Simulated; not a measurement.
Series GeH3X: vertical EA (eV) at several levels, gas phase, relaxed structures. Core potentials for I in the def2 sets, no spin–orbit coupling. A negative affinity means that the extra electron isn't bound at that geometry and level; within about 0.2 eV of zero the sign isn't settled. The structures are stationary points that may keep the symmetry of their start. Remarks come from the PBE and PBE0 runs and from stability tests at other levels; not every state was tested. A HOMO above zero means that the electron is unbound at that level and held by the basis, or that self-interaction error raises the level; the energy of removing that electron tells which. HOMO above LUMO (over both spins in singlets and doublets, within one spin in higher multiplets; at PBE or PBE0), or a gap under 0.15 eV within one spin, warns that the state may not be the lowest or that an electron is smeared out.

```
            species               state             geometry  r2SCAN-D4/def2-TZVPD  PBE0-D4/def2-TZVPD                                                                                  remarks
      GeFH3 (GeH3F)  singlet to doublet     PBE-D4/def2-TZVP                 -1.13               -1.12                                                             HOMO above zero (-1 doublet)
    GeBrH3 (GeH3Br)  singlet to doublet     PBE-D4/def2-TZVP                 -0.48               -0.52                                                             HOMO above zero (-1 doublet)
      GeIH3 (GeH3I)  singlet to doublet    PBE0-D4/def2-TZVP                 -0.17               -0.21                                                             HOMO above zero (-1 doublet)
   Ge(OH)H3 (GeOH4)  singlet to doublet     PBE-D4/def2-TZVP                 -0.97               -0.97                                                             HOMO above zero (-1 doublet)
   Ge(SH)H3 (GeH4S)  singlet to doublet  r2SCAN-D4/def2-TZVP                 -0.85               -0.85                                                             HOMO above zero (-1 doublet)
Ge(NCO)H3 (CH3GeNO)  singlet to doublet   r2SCAN-D4/def2-SVP                 -0.87               -0.86                                                             HOMO above zero (-1 doublet)
 Ge(CCH)H3 (C2H4Ge)  singlet to doublet  r2SCAN-D4/def2-TZVP                 -1.27               -1.25                                                             HOMO above zero (-1 doublet)
Ge(NCS)H3 (CH3GeNS)  singlet to doublet      PBE-D4/def2-SVP                 -0.80               -0.84  HOMO above zero (-1 doublet), gap within one spin near zero at PBE or PBE0 (-1 doublet)
 Ge(GeH3)H3 (Ge2H6)  singlet to doublet    PBE0-D4/def2-TZVP                 -1.09               -1.11                                                             HOMO above zero (-1 doublet)
     GeMeH3 (CH6Ge)  singlet to doublet     PBE-D4/def2-TZVP                 -1.28               -1.26                                                             HOMO above zero (-1 doublet)
```

Estimate the column for PBE-D4/def2-TZVPD.

GeFH3 (GeH3F) -1.01; GeBrH3 (GeH3Br) -0.38; GeIH3 (GeH3I) -0.07; Ge(OH)H3 (GeOH4) -0.84; Ge(SH)H3 (GeH4S) -0.69; Ge(NCO)H3 (CH3GeNO) -0.73; Ge(CCH)H3 (C2H4Ge) -1.09; Ge(NCS)H3 (CH3GeNS) -0.63; Ge(GeH3)H3 (Ge2H6) -0.92; GeMeH3 (CH6Ge) -1.14.

Over the 10 species that have every level, the mean is -0.75 at PBE-D4/def2-TZVPD, -0.89 at r2SCAN-D4/def2-TZVPD, -0.90 at PBE0-D4/def2-TZVPD.

Run times: 80 timed runs behind this (inputs of 5 to 8 atoms) needed 0.7 to 84 s of wall time each (median 3.2 s), on 4 threads of various Arm Neoverse and Intel Xeon processors. For example: PBE0-D4/def2-TZVP single point (10 runs, 5 to 8 atoms), 0.85 to 5.5 s each; r2SCAN-D4/def2-TZVPD single point (20 runs, 5 to 8 atoms), 1.4 to 84 s each; PBE0-D4/def2-TZVPD single point (20 runs, 5 to 8 atoms), 0.8 to 76 s each; r2SCAN-D4/def2-TZVP relaxation (2 runs, 6 to 7 atoms), 3.4 to 9.5 s each; r2SCAN-D4/def2-SVP relaxation (7 atoms), 10 s; PBE-D4/def2-SVP relaxation (7 atoms), 18 s. Launch command: `dft run in.yaml --threads 4 --pin off --events-out ev --progress --plain --max-ram 3916MiB`. This isn't a like-for-like benchmark. The hosts were shared, so the times are rough. The program was a development build.
